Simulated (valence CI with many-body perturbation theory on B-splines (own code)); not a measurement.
**E1 line list for Th X**

Method: valence CI with perturbative core correlation (CI+MBPT): three valence electrons over a frozen Dirac-Fock core [Xe] 4f14 5d10, radial functions for each j: 8 s, 8 p, 9 d, 9 f, 6 g, 3 h, 2 i, with the one-electron correlation potential Σ1 (screened to all orders), the two-electron term Σ2, the three-electron term Σ3, Breit, model QED; selected single and double excitations, second order for the rest, scaled by the run's own slope (own B-spline code, finite nucleus).

No measured spectrum was set against this ion. As an estimate, levels hold to about 250 cm⁻¹ or 0.2 % of their energy and the worst to 1 %, as in measured heavy ions of charge 2 to 7; those with d or f electrons hold less well. The list stops below the first excitations out of the core.

Lines 151 to 200 of 203 in falling wavelength, among levels below 478870 cm⁻¹, chosen from the strongest by gf and those to the six lowest levels. Wavelengths and rates use the calculated energies, so an error of 600 cm⁻¹ moves a line at 42.91 nm by 0.26 % and its rate by three times that or more. Electric multipoles are in the length gauge, E1 and E2 with the static RPA response of the core. Weak lines are less certain than strong ones. Lines between different terms over intervals too small for the method are left out, as are lines whose strength nearly cancels. The highest levels of a list are the least certain.

Levels are named by their leading jj configuration (3d3/2^4 stands for four electrons in 3d with j = 3/2), which in mixed levels can hold well under half, so a name can repeat and another be missing. Letters in brackets count levels of one name in rising energy.

```tsv
λ vac (nm)	Upper	Lower	A (s⁻¹)	S (a.u.) with core polarisation	S without
42.91	(5f7/2 6s 6p3/2) J=5/2 [a]	(5f5/2 6s^2) J=5/2	4.14e+09	9.70e-01	1.40e+00
42.74	(6s 6p1/2 6d5/2) J=5/2 [a]	(6s 6p1/2 6p3/2) J=5/2	8.81e+07	2.04e-02	3.49e-02
42.65	(6s 6p1/2 6d3/2) J=5/2	(6s 6p1/2 6p3/2) J=3/2 [a]	2.97e+08	6.82e-02	8.70e-02
42.25	(6s 6p1/2 6d3/2) J=3/2 [b]	(6s 6p1/2 6p3/2) J=5/2	8.42e+07	1.25e-02	2.05e-02
42.18	(5f5/2 6s 6p1/2) J=3/2	(6s^2 6p3/2) J=3/2	6.47e+08	9.58e-02	1.62e-01
41.60	(6s 6p1/2 6d5/2) J=3/2	(6s 6p1/2 6p3/2) J=5/2	3.34e+09	4.74e-01	6.76e-01
41.26	(6s 6p1/2 6d5/2) J=7/2	(6s 6p1/2 6p3/2) J=5/2	1.41e+10	3.92e+00	5.04e+00
41.11	(5f7/2 6s 6p1/2) J=5/2	(6s^2 6p3/2) J=3/2	3.47e+09	7.15e-01	9.39e-01
41.00	(5f5/2 6s 6p3/2) J=5/2 [b]	(5f7/2 6s^2) J=7/2	1.17e+08	2.38e-02	3.13e-02
40.87	(5f5/2 6s 6p3/2) J=7/2 [b]	(5f7/2 6s^2) J=7/2	2.65e+09	7.13e-01	1.03e+00
40.66	(6s 6p1/2 6d5/2) J=5/2 [b]	(6s 6p1/2 6p3/2) J=5/2	8.06e+09	1.60e+00	2.19e+00
40.50	(5f7/2 6s 6p3/2) J=3/2	(5f5/2 6s^2) J=5/2	2.37e+09	3.11e-01	4.24e-01
40.41	(6s 6p1/2 6d5/2) J=5/2 [a]	(6s 6p1/2 6p3/2) J=3/2 [a]	1.67e+10	3.26e+00	4.26e+00
40.26	(5f7/2 6s 6p3/2) J=7/2 [b]	(5f7/2 6s^2) J=7/2	1.80e+10	4.64e+00	6.69e+00
40.05	(5f5/2 6s 6p3/2) J=5/2 [b]	(5f5/2 6s^2) J=5/2	1.69e+10	3.21e+00	4.64e+00
40.02	(5f7/2 6s 6p3/2) J=9/2 [b]	(5f7/2 6s^2) J=7/2	1.97e+10	6.22e+00	8.97e+00
39.97	(6s 6p1/2 6p3/2) J=3/2 [b]	(6s^2 6p1/2) J=1/2	1.14e+10	1.44e+00	2.12e+00
39.97	(6s 6p1/2 6d3/2) J=3/2 [b]	(6s 6p1/2 6p3/2) J=3/2 [a]	2.78e+07	3.50e-03	1.28e-03
39.96	(6s 6p1/2 6d3/2) J=1/2	(6s 6p1/2 6p3/2) J=3/2 [a]	7.57e+08	4.77e-02	6.43e-02
39.92	(5f5/2 6s 6p3/2) J=7/2 [b]	(5f5/2 6s^2) J=5/2	1.77e+10	4.45e+00	6.40e+00
39.52	(6s^2 6d5/2) J=5/2	(6s^2 6p3/2) J=3/2	2.78e+10	5.08e+00	6.83e+00
39.39	(6s 6p1/2 6d5/2) J=3/2	(6s 6p1/2 6p3/2) J=3/2 [a]	1.40e+10	1.69e+00	2.39e+00
39.34	(5f7/2 6s 6p3/2) J=7/2 [b]	(5f5/2 6s^2) J=5/2	1.70e+09	4.09e-01	5.87e-01
39.28	(6p1/2^2 6p3/2) J=3/2	(6s 6p1/2^2) J=1/2	7.21e+09	8.63e-01	1.26e+00
38.99	(6s 6p1/2 6p3/2) J=1/2	(6s^2 6p1/2) J=1/2	2.81e+10	1.65e+00	2.39e+00
38.71	(5f7/2 6s 6p3/2) J=5/2 [b]	(5f7/2 6s^2) J=7/2	2.75e+10	4.72e+00	6.66e+00
38.67	(5f5/2 6s 6p3/2) J=3/2 [b]	(5f5/2 6s^2) J=5/2	2.62e+10	2.98e+00	4.24e+00
38.63	(6s 6p3/2^2) J=1/2	(6s^2 6p3/2) J=3/2	1.62e+10	9.23e-01	1.38e+00
38.55	(6s 6p1/2 6d5/2) J=5/2 [b]	(6s 6p1/2 6p3/2) J=3/2 [a]	7.05e+09	1.20e+00	1.57e+00
38.10	(6s 6p3/2^2) J=3/2	(6s^2 6p3/2) J=3/2	3.97e+10	4.34e+00	6.24e+00
37.86	(5f7/2 6s 6p3/2) J=5/2 [b]	(5f5/2 6s^2) J=5/2	7.49e+08	1.20e-01	1.69e-01
33.95	(6s 6p1/2 6d3/2) J=3/2 [a]	(6s 6p1/2^2) J=1/2	2.79e+09	2.16e-01	2.95e-01
32.63	(5f5/2 6s 6p3/2) J=5/2 [a]	(6s^2 6p3/2) J=3/2	1.85e+08	1.90e-02	2.57e-02
32.31	(6s^2 6d3/2) J=3/2	(6s^2 6p1/2) J=1/2	2.44e+10	1.62e+00	2.19e+00
32.24	(5f5/2 6s 6p3/2) J=3/2 [a]	(6s^2 6p3/2) J=3/2	6.73e+07	4.45e-03	6.16e-03
32.01	(5f5/2 6s 6p3/2) J=1/2	(6s^2 6p3/2) J=3/2	1.44e+05	4.66e-06	7.51e-06
31.48	(6s 6p1/2 6d3/2) J=3/2 [b]	(6s 6p1/2^2) J=1/2	4.62e+10	2.85e+00	3.86e+00
31.48	(6s 6p1/2 6d3/2) J=1/2	(6s 6p1/2^2) J=1/2	5.22e+10	1.61e+00	2.16e+00
31.41	(5f7/2 6s 6p3/2) J=5/2 [a]	(6s^2 6p3/2) J=3/2	2.00e+08	1.83e-02	2.49e-02
31.12	(6s 6p1/2 6d5/2) J=3/2	(6s 6p1/2^2) J=1/2	1.05e+09	6.27e-02	7.48e-02
30.80	(5f5/2 6s 6p1/2) J=3/2	(6s^2 6p1/2) J=1/2	2.28e+10	1.31e+00	1.79e+00
30.59	(6s^2 7s) J=1/2	(6s^2 6p3/2) J=3/2	4.33e+10	1.22e+00	1.26e+00
30.10	(5f7/2 6s 6p3/2) J=3/2	(6s^2 6p3/2) J=3/2	1.00e+09	5.38e-02	7.37e-02
29.84	(5f5/2 6s 6p3/2) J=5/2 [b]	(6s^2 6p3/2) J=3/2	2.97e+08	2.33e-02	3.16e-02
29.07	(5f5/2 6s 6p3/2) J=3/2 [b]	(6s^2 6p3/2) J=3/2	7.48e+07	3.63e-03	4.74e-03
28.86	(6s 6p3/2^2) J=1/2	(6s^2 6p1/2) J=1/2	6.98e+08	1.66e-02	2.05e-02
28.61	(5f7/2 6s 6p3/2) J=5/2 [b]	(6s^2 6p3/2) J=3/2	1.50e+09	1.04e-01	1.37e-01
28.57	(6s 6p3/2^2) J=3/2	(6s^2 6p1/2) J=1/2	1.24e+09	5.71e-02	7.14e-02
25.14	(5f5/2 6s 6p3/2) J=3/2 [a]	(6s^2 6p1/2) J=1/2	1.44e+08	4.50e-03	5.96e-03
25.00	(5f5/2 6s 6p3/2) J=1/2	(6s^2 6p1/2) J=1/2	1.53e+06	2.36e-05	2.96e-05
```

The run behind this needed 3.3 min of wall time on one thread of Intel Xeon at 2.3 GHz. The host was shared with other jobs, which can slow a run.
